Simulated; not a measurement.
Reactions of C₂H₇NSi, SMILES `C[SiH]1CN1`.

Gas-phase electronic energies from the program, PBE0-D4/def2-TZVP geometries. CCSD(T)/CBS is the MP2 limit (def2-TZVPP, def2-QZVPP) plus CCSD(T) − MP2 in def2-TZVPP, frozen cores. This one scheme is used for every species, atoms too. Functionals use def2-TZVPP. Open shells (•) are unrestricted, without spin–orbit coupling. Spin–orbit coupling would lower the free atoms: a little for C, Si. Each species was taken in one conformer, which may not be the lowest. Close contacts that the SMILES don't draw, and that count in the energies: Si···N 2.31 Å in `C1NC[SiH2]1`.

| reaction | CCSD(T)/CBS(def2) (kJ/mol) |
| --- | --- |
| `C[SiH]1CN1` → `C[SiH2]C=N` | -4 |
| `C[SiH]1CN1` + H₂ → `C1N[SiH2]1` + CH₄ | -22 |
| `C[SiH]1CN1` + `N=CCS` → `SC[SiH]1CN1` + `CC=N` | -1 |
| `C[SiH]1CN1` + `BNC(C)=O` → `BN[SiH]1CN1` + `CC(C)=O` | -39 |
| `C[SiH]1CN1` → `C/C=N\[SiH3]` | ? |
| `C[SiH]1CN1` + `OC1(F)C=C1` → `COC1(F)C=C1` + `C1N[SiH2]1` | 90 |
| `C[SiH]1CN1` → `C1NC[SiH2]1` | ? |
| `C[SiH]1CN1` → 2 C• + 7 H• + N• + Si• | ? |
| `C[SiH]1CN1` → `[CH2]` (triplet) + `C1N[SiH2]1` | 481 |
| `C[SiH]1CN1` + NH₃ → `N[SiH]1CN1` + CH₄ | -66 |

Task: Fill in the missing values. (Best estimate.)

Result: Computed: `C[SiH]1CN1` → `C/C=N\[SiH3]`: -25.0 kJ/mol; `C[SiH]1CN1` → `C1NC[SiH2]1`: +59.3 kJ/mol; `C[SiH]1CN1` → 2 C• + 7 H• + N• + Si•: +3975.3 kJ/mol.

Largest T1 diagnostic: 0.015, for `BNC(C)=O`.

Wall-clock times of runs on species here (2 to 12 atoms): PBE0-D4/def2-TZVPP single point (18 runs), 0.05 to 3.8 s each on 2 to 4 threads; PBE0-D4/def2-TZVP vibrational analysis (14 runs), 0.15 s to 3.2 min each on 2 threads. They ran on various AMD EPYC, Arm Neoverse and Intel Xeon processors (where recorded). Some hosts were shared, and the program was a development build.
